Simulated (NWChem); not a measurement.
System: C$_{3}$H$_{4}$F$_{2}$O; SMILES OC1[C@@H](F)[C@@H]1F

```xyz
10

O      1.4163    -1.2500     0.1937
C      0.7588    -0.2010    -0.4341
C     -0.7597    -0.2265    -0.4311
F     -1.4141    -1.2359     0.2071
C     -0.0360     0.7910     0.3960
F     -0.0810     2.1127     0.0453
H      2.2323    -0.8885     0.5871
H      1.2035     0.2003    -1.3697
H     -1.2675     0.1167    -1.3505
H     -0.0338     0.6083     1.4865
```
Atoms are numbered in this order, from 1.

Level: PBE-D3(BJ)/def2-SVP (NWChem), optimised geometry, unscaled harmonic frequencies. 

| frequency (cm⁻¹) | IR intensity (km/mol) |
|---|---|
| 186 | 1.1 |
| 253 | 47.4 |
| 275 | 8.1 |
| 300 | 2.2 |
| 318 | 88.5 |
| 477 | 5.2 |
| 624 | 30.6 |
| 827 | 13.2 |
| 908 | 1.9 |
| 928 | 8.9 |
| 981 | 1.6 |
| 1053 | 6.8 |
| 1112 | 40.6 |
| 1135 | 129.2 |
| 1147 | 28.8 |
| 1191 | 101.3 |
| 1236 | 20.4 |
| 1275 | 21.5 |
| 1328 | 15.2 |
| 1477 | 5.4 |
| 3000 | 24.4 |
| 3077 | 1.1 |
| 3081 | 16.6 |
| 3692 | 30.2 |

| Property | Result |
|---|---|
| zero-point energy | 42.7 kcal/mol |
| thermal correction to the enthalpy at 298.15 K (with zero-point energy) | 47.0 kcal/mol |
| heat capacity Cv | 20.7 cal/(mol K) |
| entropy at 298.15 K and 1 atm (symmetry number 1) | 76.6 cal/(mol K) |
| dipole moment | 1.77 D |

Rigid rotor and harmonic oscillator.
